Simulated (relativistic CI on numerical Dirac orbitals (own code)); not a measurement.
**Radial parameters of Th12+**

Calculated at this level of theory: Dirac-Coulomb-Breit CI, orbitals from a KLI potential per configuration, model QED (radiative potential, 1s self-energy scaled to tabulated hydrogen-like ionisation energies), unscaled Slater integrals (own radial code, finite nucleus).

Slater integrals F^k, G^k are unscaled and averaged over j, outside the closed core [Kr] 4d10 4f14 5s2; ζ comes from projecting the Hamiltonian with its Breit term on Σ l·s of the shell.

- 5p6 5d9 5f: ζ(5d) = 22838, F^2(5d,5f) = 96267, F^4(5d,5f) = 63610, G^1(5d,5f) = 116280, G^3(5d,5f) = 72969, G^5(5d,5f) = 52506, ζ(5f) = 1934.7 cm⁻¹; <r>(5d) = 0.8952, <r^2>(5d) = 0.9032, <r>(5f) = 1.145, <r^2>(5f) = 1.493 (bohr units).
- 5p6 5d9 6s: ζ(5d) = 22979, G^2(5d,6s) = 30324 cm⁻¹; <r>(5d) = 0.8935, <r^2>(5d) = 0.8998, <r>(6s) = 1.361, <r^2>(6s) = 2.052 (bohr units).
- 5p6 5d9 6p: ζ(5d) = 23174, F^2(5d,6p) = 58701, G^1(5d,6p) = 18801, G^3(5d,6p) = 18314, ζ(6p) = 68074 cm⁻¹; <r>(5d) = 0.8918, <r^2>(5d) = 0.8964, <r>(6p) = 1.527, <r^2>(6p) = 2.588 (bohr units).

In this model ζ of a weakly bound d, f or g electron outside closed shells comes out too small, for d by up to a factor of two or three and at times with the wrong sign; that of an outer p electron is too small as well.

Averages of the first 10 configurations, taken without configuration mixing, which lowers the lowest level and can move excited configurations by several eV; other configurations of the list can lie among them:

```json
{"Configuration": "5p6 5d10", "Parity": "even", "States": "1", "Average energy above the lowest level (eV)": "0.0"}
{"Configuration": "5p6 5d9 5f", "Parity": "odd", "States": "140", "Average energy above the lowest level (eV)": "99.2"}
{"Configuration": "5p6 5d9 6s", "Parity": "even", "States": "20", "Average energy above the lowest level (eV)": "64.2"}
{"Configuration": "5p6 5d9 6p", "Parity": "odd", "States": "60", "Average energy above the lowest level (eV)": "93.8"}
{"Configuration": "5p6 5d9 5g", "Parity": "even", "States": "180", "Average energy above the lowest level (eV)": "168.1"}
{"Configuration": "5p5 5d10 5f", "Parity": "even", "States": "84", "Average energy above the lowest level (eV)": "215.0"}
{"Configuration": "5p6 5d9 6d", "Parity": "even", "States": "100", "Average energy above the lowest level (eV)": "130.1"}
{"Configuration": "5p6 5d9 7s", "Parity": "even", "States": "20", "Average energy above the lowest level (eV)": "147.9"}
{"Configuration": "5p6 5d9 7p", "Parity": "odd", "States": "60", "Average energy above the lowest level (eV)": "161.3"}
{"Configuration": "5p5 5d10 5g", "Parity": "odd", "States": "108", "Average energy above the lowest level (eV)": "284.8"}
```

Run time: the run behind this needed 1.9 s (wall time) on one thread of Intel Xeon Platinum 8259CL (Skylake/Cascade Lake). The host was shared with other jobs, which can slow a run.
